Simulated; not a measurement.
Ts13+, 104 electrons, occupied as [Rn] 5f13 6d5 (not the ground configuration).

Method: non-relativistic Kohn-Sham, PBE, spin-polarised, spherical densities, point nucleus; open shells are filled with parallel spins first (spin-orbit coupling, left out, can overturn this in heavy ions); relativity is left out, which matters for an element this heavy; computed with a radial shooting solver on a logarithmic mesh with Libxc functionals.

Energy parts (hartree):
part                        energy
total                  -45354.7417
kinetic                 45348.2057
electron-nucleus      -106524.5299
Hartree                 16455.9016
exchange-correlation     -634.3191

Orbitals (lengths in bohr, moments of r in powers of bohr; <r^-3> diverges for s and p1/2):
orbital,occ.,eigenvalue (hartree),<r^-3>
1s up,1,-6089.605,-
1s down,1,-6089.604,-
2s up,1,-1116.426,-
2s down,1,-1116.403,-
2p up,3,-1088.684,59520
2p down,3,-1088.667,59520
3s up,1,-311.8123,-
3s down,1,-311.7863,-
3p up,3,-297.5191,14160
3p down,3,-297.4948,14160
3d up,5,-270.7917,2642
3d down,5,-270.7667,2642
4s up,1,-96.44170,-
4s down,1,-96.42290,-
4p up,3,-89.30368,4098
4p down,3,-89.28379,4098
4d up,5,-75.86547,723.4
4d down,5,-75.84198,723.4
4f up,7,-56.89015,208.9
4f down,7,-56.86304,208.9
5s up,1,-30.92987,-
5s down,1,-30.86674,-
5p up,3,-27.70869,1212
5p down,3,-27.64511,1211
5d up,5,-21.80397,195.9
5d down,5,-21.73803,195.9
5f up,7,-14.06524,46.34
5f down,6,-13.99183,46.49
6s up,1,-11.65228,-
6s down,1,-11.47342,-
6p up,3,-10.40580,315.2
6p down,3,-10.22009,319.3
6d up,5,-8.24105,45.45
6d down,0,-8.05006,45.60

The highest occupied level is 6d up at -224.25 eV. Summed over all electrons, <r^2> = 30.33 bohr^2, which gives a Langevin (diamagnetic) susceptibility term of -24 x 10^-6 cm^3/mol. Virial ratio -V/T = 2.00014.

The calculation behind this needed 0.21 s (wall time) on one thread (processor not recorded).
